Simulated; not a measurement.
All-electron atom: Fm82+ in [Ar]. All-electron calculation, scalar-relativistic Kohn-Sham, PBE, spin-unpolarised, spherical densities, point nucleus. Program: a radial shooting solver on a logarithmic mesh with Libxc functionals.

Unscreened Slater integrals over Kohn-Sham orbitals (eV). Empty in this configuration: 3d.

F0(3p,3p): 192.44
F2(3p,3p): 95.356
F0(3p,3s): 194.93
G1(3p,3s): 126.66
F0(3p,2p): 255.40
F2(3p,2p): 66.213
G0(3p,2p): 27.090
G2(3p,2p): 29.930
F0(3p,2s): 251.92
G1(3p,2s): 22.002
F0(3p,3d): 200.58
F2(3p,3d): 96.017
G1(3p,3d): 101.56
G3(3p,3d): 68.395
F0(3s,3s): 198.02
F0(3s,2p): 257.70
G1(3s,2p): 27.958
F0(3s,2s): 256.13
G0(3s,2s): 22.850
F0(3s,3d): 204.18
G2(3s,3d): 85.543
F0(2p,2p): 520.92
F2(2p,2p): 243.82
F0(2p,2s): 503.79
G1(2p,2s): 296.36
F0(2p,3d): 271.70
F2(2p,3d): 83.309
G1(2p,3d): 79.441
G3(2p,3d): 45.718
F0(2s,2s): 495.57
F0(2s,3d): 271.00
G2(2s,3d): 63.387
F0(3d,3d): 215.42
F2(3d,3d): 111.75
F4(3d,3d): 72.397

The run behind this took 0.07 s of wall time on one thread (processor not recorded).
